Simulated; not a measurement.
CoF(CO)4 (CoC4O4F), 10 atoms. Hardware: 4 threads of Arm Neoverse V2 on a shared host.

Correlated methods freeze 14 core orbitals; core or outer-core shells of Co are correlated, in sets that lack core-valence functions.

Problem. How many basis functions does each of these runs have, and roughly what does it cost? r2SCAN-D4/def2-SVP, charge 0 singlet, frequencies; MP2/def2-TZVP, charge 0 singlet, energy, from earlier orbitals; PBE0-D4/def2-TZVP, charge 0 unrestricted singlet, energy, from earlier orbitals; RPA@PBE/def2-TZVP, charge 0 singlet, energy, from earlier orbitals; PBE0-D4/def2-SVP, charge 0 unrestricted singlet, energy with a search over starts; PBE0-D4/def2-TZVP, charge 1 doublet at the geometry of the charge 0 singlet, energy; PBE-D4/def2-SVP, charge 0 singlet, energy with a search over starts; PBE-D4/def2-TZVP, charge 0 unrestricted singlet, energy, from earlier orbitals; r2SCAN-D4/def2-TZVP, charge 0 unrestricted singlet, energy, from earlier orbitals; r2SCAN-D4/def2-TZVP, charge 0 singlet, energy and forces, from earlier orbitals; r2SCAN-D4/def2-TZVP, charge 0 triplet, energy, from earlier orbitals; B3LYP-D4/def2-TZVP, charge 0 triplet, energy, from earlier orbitals.

Solution. Other jobs shared the machine, so times can vary by a factor of up to 3. A dash marks memory too small to be measured apart from the calling script's.

```csv
run,functions,fitting or Cholesky vectors,wall time,peak host memory (GiB)
"PBE-D4/def2-SVP, charge 0 singlet, energy with a search over starts",157,1738,2 s,–
"PBE0-D4/def2-SVP, charge 0 unrestricted singlet, energy with a search over starts",157,1557,5.5 s,0.74
"PBE-D4/def2-TZVP, charge 0 unrestricted singlet, energy, from earlier orbitals",324,1934,7 s,–
"r2SCAN-D4/def2-TZVP, charge 0 singlet, energy and forces, from earlier orbitals",324,1934,8 s,–
"MP2/def2-TZVP, charge 0 singlet, energy, from earlier orbitals",324,2264,13 s,1.2
"RPA@PBE/def2-TZVP, charge 0 singlet, energy, from earlier orbitals",324,2264,14 s,1.2
"r2SCAN-D4/def2-TZVP, charge 0 unrestricted singlet, energy, from earlier orbitals",324,1934,15 s,0.77
"r2SCAN-D4/def2-TZVP, charge 0 triplet, energy, from earlier orbitals",324,1934,15 s,0.76
"B3LYP-D4/def2-TZVP, charge 0 triplet, energy, from earlier orbitals",324,2000,20 s,1.5
"PBE0-D4/def2-TZVP, charge 0 unrestricted singlet, energy, from earlier orbitals",324,2015,21 s,1.5
"PBE0-D4/def2-TZVP, charge 1 doublet at the geometry of the charge 0 singlet, energy",324,2015,95 s,1.8
"r2SCAN-D4/def2-SVP, charge 0 singlet, frequencies",157,1738,2.4 min,–
```
